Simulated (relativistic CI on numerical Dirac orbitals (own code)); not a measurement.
**Calculated levels, Lr⁸⁰⁺**

Method of calculation: Dirac-Coulomb-Breit CI, KLI orbitals optimised for each configuration, a model potential for QED, unscaled Slater integrals (own radial code, finite nucleus).

CI space (outside the closed core [Ne]): 3s2 3p6 3d5, 3s2 3p5 3d6, 3s2 3p4 3d7, 3s 3p6 3d6, 3p6 3d7, 3s 3p5 3d7, 3s2 3p6 3d4 4s, 3s2 3p6 3d4 4p, 3s2 3p4 3d6 4s, 3s2 3p5 3d5 4s, 3s2 3p6 3d4 4f, 3s2 3p6 3d3 4s2, 3s2 3p6 3d4 5s, 3p6 3d6 4s, 3p6 3d5 4s2. Levels of other configurations are missing.

The lowest level is 3s2 3p6 3d5 2D_5/2, with 29 % of that term; Hund's rules for 3s2 3p6 3d5 give 6S with J = 5/2, of which the calculation keeps J, while another term leads.

```
No.  Configuration  Term     J   E (Ry)    %  Next component (%)
  1    3s2 3p6 3d5    2D   5/2   0.0000   29               21 2F
  2    3s2 3p6 3d5    6S   5/2  23.3781   27               26 4P
  3    3s2 3p6 3d5    2H  11/2  24.4646   48               26 4G
  4    3s2 3p6 3d5    4G   7/2  24.5091   29               28 2F
  5    3s2 3p6 3d5    4D   3/2  24.8671   36               25 4P
  6    3s2 3p6 3d5    2G   9/2  25.2905   39               23 4F
  7    3s2 3p6 3d5    2D   5/2  25.8494   43               22 2F
  8    3s2 3p6 3d5    2F   7/2  26.2937   38               38 2G
  9    3s2 3p6 3d5    2S   1/2  26.6124   38               29 4P
 10    3s2 3p6 3d5    2D   3/2  28.6838   68               14 4F
 11    3s2 3p6 3d5    6S   5/2  47.7904   41               26 4G
 12    3s2 3p6 3d5    4G  11/2  48.6133   52               48 2I
 13    3s2 3p6 3d5    4D   7/2  48.7675   52               43 4G
 14    3s2 3p6 3d5    4G   9/2  48.9087   66               34 2G
 15    3s2 3p6 3d5    2I  13/2  49.0174  100                    
 16    3s2 3p6 3d5    4D   1/2  49.7732   80               20 2S
 17    3s2 3p6 3d5    4P   3/2  49.8359   54               36 4F
 18    3s2 3p6 3d5    2F   5/2  49.8609   43               34 4D
 19    3s2 3p6 3d5    2H   9/2  50.3604   54               46 4F
 20    3s2 3p6 3d5    2G   7/2  50.6246   61               35 2F
 21    3s2 3p6 3d5    2D   3/2  50.9266   80               19 4D
 22    3s2 3p6 3d5    4F   5/2  51.0618   66               27 2D
 23    3s2 3p6 3d5    2G   7/2  51.6830   50               30 2F
 24    3s2 3p6 3d5    4P   1/2  51.7989   52               46 2P
 25    3s2 3p6 3d5    2G   9/2  52.7160   82               10 4F
 26    3s2 3p6 3d5    2P   3/2  54.6003   74               23 2D
 27    3s2 3p6 3d5    2D   5/2  55.1542   83                9 2F
 28    3p5 3d6(3F)   4G°  11/2  59.7874   44              24 6F°
 29    3p5 3d6(1D)   2D°   5/2  60.7983   32              22 4P°
 30    3p5 3d6(3F)   4F°   9/2  60.9558   39              26 2G°
 31    3p5 3d6(3P)   4D°   7/2  61.4436   37              26 2F°
 32    3p5 3d6(1D)   2P°   1/2  62.2217   43              21 4D°
 33    3p5 3d6(3F)   4D°   7/2  63.7904   30              30 2F°
 34    3p5 3d6(1S)   2P°   3/2  64.7373   37              18 4D°
 35    3p5 3d6(3F)   2D°   5/2  66.1146   29              22 2F°
 36    3p5 3d6(1S)   2P°   3/2  66.2310   28              24 2D°
 37    3s2 3p6 3d5    4P   5/2  73.4608   31               24 2F
 38    3s2 3p6 3d5    2H  11/2  74.4566   52               27 2I
 39    3s2 3p6 3d5    2F   7/2  74.4917   28               25 4G
 40    3s2 3p6 3d5    4D   3/2  74.9018   33               25 2D
 41    3s2 3p6 3d5    2G   9/2  75.3438   46               21 4F
 42    3s2 3p6 3d5    2D   5/2  75.9304   52               23 2F
 43    3s2 3p6 3d5    2G   7/2  76.3489   44               37 2F
 44    3s2 3p6 3d5    2S   1/2  76.9996   40               34 2P
 45    3s2 3p6 3d5    2D   3/2  78.9800   72               14 2P
```

Energies count from the lowest computed level; ° marks odd parity. Percentages are summed over parent terms; the parents shown are those of the largest component, closed shells are left out there.

The mean weight of the leading LS term, summed over parents, in these 45 levels is 49 %, and that of the leading jj configuration (from the same eigenvectors) 99 %, so jj coupling describes them better and the LS labels are nominal.

At this charge energies of transitions that change n are usually good to better than 1 %, and those within a shell (Δn = 0) to a few per cent.

LS names give the leading component of a level, which can be under half, so a name can repeat, a term be missing and a line seem to break the LS rules.

The run behind this took 1.6 s of wall time on one thread (processor not recorded).
